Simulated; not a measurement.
The thorium ion Th4+, 86 electrons, occupied as [Rn]. All-electron calculation, non-relativistic Kohn-Sham, PBE, spin-polarised, spherical densities, point nucleus; relativity is left out, which matters for an element this heavy. Program: a radial shooting solver on a logarithmic mesh with Libxc functionals.

Unscreened Slater integrals over Kohn-Sham orbitals (eV). They are taken over the spin-up orbitals.

integral,value
"F0(6p,6p)",13.128
"F2(6p,6p)",7.2655
"F0(6p,6s)",13.717
"G1(6p,6s)",9.4884
"F0(6p,5d)",15.953
"F2(6p,5d)",5.2834
"G1(6p,5d)",1.4362
"G3(6p,5d)",1.4300
"F0(6p,5p)",16.201
"F2(6p,5p)",4.7576
"G0(6p,5p)",0.82463
"G2(6p,5p)",1.1457
"F0(6s,6s)",14.427
"F0(6s,5d)",17.261
"G2(6s,5d)",2.0227
"F0(6s,5p)",17.567
"G1(6s,5p)",1.3226
"F0(5d,5d)",26.603
"F2(5d,5d)",14.164
"F4(5d,5d)",9.6584
"F0(5d,5p)",28.031
"F2(5d,5p)",14.892
"G1(5d,5p)",18.866
"G3(5d,5p)",11.932
"F0(5p,5p)",29.764
"F2(5p,5p)",16.134

Timing: the calculation behind this needed 0.43 s on one thread (processor not recorded).
